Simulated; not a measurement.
Born–Oppenheimer molecular dynamics of AlClFO (4 atoms, charge 0, multiplicity 2). It starts from a relaxed structure.

Theory: UKS B3LYP/STO-3G.

```json
{
 "ensemble": "NVE (velocity Verlet)",
 "time step": "1 fs",
 "steps asked": "320",
 "starting velocities drawn for": "400 K",
 "seed": "586836"
}
```

Frames 1 fs apart, positions in Å, forces in eV/Å.

Velocities at 60.0 fs (Å/ps):

```
O 0.81 3.34 1.31
Al -1.00 1.51 1.06
F -2.03 -1.31 -3.56
Cl 1.49 -1.96 0.51
```

```xyz
4
Properties=species:S:1:pos:R:3:forces:R:3 time_fs=60.0 energy_less_start_eV=0.056 T=183
O 0.986 0.570 1.295 -0.47 -0.24 -0.66
Al 0.054 -0.122 -0.027 0.59 0.75 1.07
F 0.333 -1.696 -0.286 -0.17 -0.30 -0.33
Cl -1.298 1.149 -0.988 0.04 -0.21 -0.07
4
Properties=species:S:1:pos:R:3:forces:R:3 time_fs=61.0 energy_less_start_eV=0.054 T=191
O 0.987 0.573 1.296 -0.48 -0.26 -0.69
Al 0.053 -0.121 -0.026 0.68 0.59 1.09
F 0.330 -1.697 -0.289 -0.18 -0.16 -0.30
Cl -1.296 1.147 -0.988 -0.01 -0.17 -0.10
4
Properties=species:S:1:pos:R:3:forces:R:3 time_fs=62.0 energy_less_start_eV=0.052 T=201
O 0.987 0.576 1.297 -0.49 -0.27 -0.69
Al 0.053 -0.119 -0.025 0.74 0.41 1.09
F 0.328 -1.698 -0.293 -0.20 -0.01 -0.26
Cl -1.295 1.145 -0.987 -0.05 -0.13 -0.13
4
Properties=species:S:1:pos:R:3:forces:R:3 time_fs=63.0 energy_less_start_eV=0.049 T=212
O 0.987 0.579 1.298 -0.48 -0.27 -0.68
Al 0.052 -0.117 -0.022 0.79 0.21 1.06
F 0.326 -1.700 -0.297 -0.22 0.14 -0.22
Cl -1.293 1.143 -0.987 -0.09 -0.08 -0.16
4
Properties=species:S:1:pos:R:3:forces:R:3 time_fs=64.0 energy_less_start_eV=0.046 T=224
O 0.987 0.582 1.297 -0.46 -0.26 -0.64
Al 0.052 -0.115 -0.020 0.82 0.01 1.00
F 0.324 -1.701 -0.301 -0.24 0.29 -0.19
Cl -1.292 1.141 -0.986 -0.13 -0.05 -0.18
4
Properties=species:S:1:pos:R:3:forces:R:3 time_fs=65.0 energy_less_start_eV=0.043 T=236
O 0.987 0.585 1.297 -0.42 -0.24 -0.59
Al 0.052 -0.113 -0.017 0.83 -0.18 0.93
F 0.321 -1.703 -0.305 -0.25 0.43 -0.14
Cl -1.290 1.139 -0.986 -0.16 -0.01 -0.19
4
Properties=species:S:1:pos:R:3:forces:R:3 time_fs=66.0 energy_less_start_eV=0.039 T=248
O 0.986 0.587 1.296 -0.37 -0.21 -0.52
Al 0.053 -0.111 -0.014 0.81 -0.37 0.83
F 0.319 -1.704 -0.309 -0.26 0.56 -0.10
Cl -1.289 1.137 -0.986 -0.18 0.02 -0.21
4
Properties=species:S:1:pos:R:3:forces:R:3 time_fs=67.0 energy_less_start_eV=0.036 T=260
O 0.985 0.590 1.295 -0.31 -0.17 -0.44
Al 0.054 -0.109 -0.011 0.78 -0.55 0.72
F 0.316 -1.704 -0.314 -0.27 0.68 -0.07
Cl -1.288 1.135 -0.986 -0.20 0.04 -0.22
4
Properties=species:S:1:pos:R:3:forces:R:3 time_fs=68.0 energy_less_start_eV=0.033 T=272
O 0.984 0.592 1.293 -0.24 -0.13 -0.34
Al 0.055 -0.107 -0.007 0.72 -0.71 0.58
F 0.313 -1.705 -0.318 -0.27 0.78 -0.03
Cl -1.286 1.133 -0.985 -0.21 0.06 -0.22
4
Properties=species:S:1:pos:R:3:forces:R:3 time_fs=69.0 energy_less_start_eV=0.031 T=282
O 0.982 0.594 1.292 -0.16 -0.08 -0.23
Al 0.056 -0.106 -0.003 0.65 -0.84 0.44
F 0.310 -1.705 -0.322 -0.27 0.85 0.01
Cl -1.285 1.131 -0.985 -0.21 0.07 -0.22
4
Properties=species:S:1:pos:R:3:forces:R:3 time_fs=70.0 energy_less_start_eV=0.028 T=292
O 0.981 0.596 1.290 -0.08 -0.02 -0.11
Al 0.058 -0.104 0.001 0.55 -0.96 0.28
F 0.307 -1.704 -0.327 -0.26 0.90 0.04
Cl -1.284 1.129 -0.985 -0.21 0.07 -0.21
4
Properties=species:S:1:pos:R:3:forces:R:3 time_fs=71.0 energy_less_start_eV=0.026 T=300
O 0.980 0.598 1.288 0.01 0.04 0.02
Al 0.059 -0.104 0.005 0.44 -1.04 0.12
F 0.303 -1.704 -0.331 -0.25 0.93 0.06
Cl -1.283 1.126 -0.985 -0.20 0.07 -0.20
```

Of the whole run (320 fs, mean temperature of the second half 201 K): The conserved energy stayed within 0.069 meV per atom of its start (net change 0.059 meV per atom), so the integration is sound. The temperature averaged 0.50 of the 400 K drawn at the start: a run that starts near a minimum puts about half its kinetic energy into the potential. A run of 0.32 ps of so small a system gives no equilibrium averages. Limits of this set-up: minimal basis.

Time of the run: 6.1 min on 1 thread of Intel(R) Xeon(R) Platinum 8488C (Sapphire Rapids) (shared host), peak memory 0.13 GiB.
